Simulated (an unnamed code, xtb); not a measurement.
# C5H6BCl: 10 structures ranked

10 gas-phase structures of C5H6BCl, from a drawn sample of its isomers (lower ones may exist). Each was relaxed with GFN2-xTB:

A. `CC1=CC(Cl)=CB1`, a singlet
B. `CC1=C(Cl)C=CB1`, a singlet
C. `CC1=CB(Cl)C=C1`, a singlet
D. `CB1C=CC(Cl)=C1`, a singlet
E. `CC1=CBC=C1Cl`, a singlet
F. `CC1=C(Cl)BC=C1`, a singlet
G. `CC1=CC=CB1Cl`, a singlet
H. `CC1=CBC(Cl)=C1`, a singlet
I. `CC1=CC=C(Cl)B1`, a singlet
J. `CB1C=CC=C1Cl`, a singlet

Problem. Make a reasoned guess at their ranking by r2SCAN-D4/def2-SVP single-point energy.

Solution. Calculated order at r2SCAN-D4/def2-SVP: C (0.0), G (2.8), D (27.9), J (30.4), E (35.6), A (38.6), B (39.0), H (39.1), F (40.4), I (43.7) kcal/mol. Less than 1 kcal/mol parts A and B; B and H, so the order within those pairs means little.

Energies above the lowest of each column, in kcal/mol; the last columns are at PBE-D3(BJ)/def2-SVP geometries and were run for some of them only (a dash: not run or not comparable):

```json
{"structure": "C", "GFN2-xTB": "0.0", "HF/STO-3G": "0.0", "r2SCAN-D4/def2-SVP": "0.0", "PBE-D3(BJ)/def2-SVP": "0.0", "CCSD(T)/def2-SVP + ΔMP2/def2-TZVPP": "0.0"}
{"structure": "G", "GFN2-xTB": "2.0", "HF/STO-3G": "2.3", "r2SCAN-D4/def2-SVP": "2.8", "PBE-D3(BJ)/def2-SVP": "2.1", "CCSD(T)/def2-SVP + ΔMP2/def2-TZVPP": "2.3"}
{"structure": "D", "GFN2-xTB": "25.2", "HF/STO-3G": "26.6", "r2SCAN-D4/def2-SVP": "27.9", "PBE-D3(BJ)/def2-SVP": "28.2", "CCSD(T)/def2-SVP + ΔMP2/def2-TZVPP": "27.7"}
{"structure": "J", "GFN2-xTB": "26.8", "HF/STO-3G": "26.8", "r2SCAN-D4/def2-SVP": "30.4", "PBE-D3(BJ)/def2-SVP": "–", "CCSD(T)/def2-SVP + ΔMP2/def2-TZVPP": "–"}
{"structure": "E", "GFN2-xTB": "18.5", "HF/STO-3G": "32.6", "r2SCAN-D4/def2-SVP": "35.6", "PBE-D3(BJ)/def2-SVP": "–", "CCSD(T)/def2-SVP + ΔMP2/def2-TZVPP": "–"}
{"structure": "A", "GFN2-xTB": "20.4", "HF/STO-3G": "35.1", "r2SCAN-D4/def2-SVP": "38.6", "PBE-D3(BJ)/def2-SVP": "–", "CCSD(T)/def2-SVP + ΔMP2/def2-TZVPP": "–"}
{"structure": "B", "GFN2-xTB": "21.3", "HF/STO-3G": "34.3", "r2SCAN-D4/def2-SVP": "39.0", "PBE-D3(BJ)/def2-SVP": "–", "CCSD(T)/def2-SVP + ΔMP2/def2-TZVPP": "–"}
{"structure": "H", "GFN2-xTB": "20.4", "HF/STO-3G": "33.3", "r2SCAN-D4/def2-SVP": "39.1", "PBE-D3(BJ)/def2-SVP": "–", "CCSD(T)/def2-SVP + ΔMP2/def2-TZVPP": "–"}
{"structure": "F", "GFN2-xTB": "21.7", "HF/STO-3G": "33.5", "r2SCAN-D4/def2-SVP": "40.4", "PBE-D3(BJ)/def2-SVP": "–", "CCSD(T)/def2-SVP + ΔMP2/def2-TZVPP": "–"}
{"structure": "I", "GFN2-xTB": "23.4", "HF/STO-3G": "35.1", "r2SCAN-D4/def2-SVP": "43.7", "PBE-D3(BJ)/def2-SVP": "–", "CCSD(T)/def2-SVP + ΔMP2/def2-TZVPP": "–"}
```

Every level run on C puts it lowest or level with the lowest. Frequencies (GFN2-xTB) were run for C, D, G alone. The ΔMP2 step shifts differences by up to 4.1 kcal/mol, which makes them less sure. ΔMP2 is the change of the MP2 energy from the smaller to the larger basis.

Over these structures GFN2-xTB departs from r2SCAN-D4/def2-SVP by 8.0 kcal/mol on average once a common shift is removed. The r2SCAN-D4/def2-SVP energy: about 1.7 s on a shared host (unnamed code, xtb 6.7.1).

Hardware used for the timed runs behind this: 2 threads of Intel Xeon 6975P-C (Granite Rapids). The machines were shared with other jobs. The unnamed code was a development build.
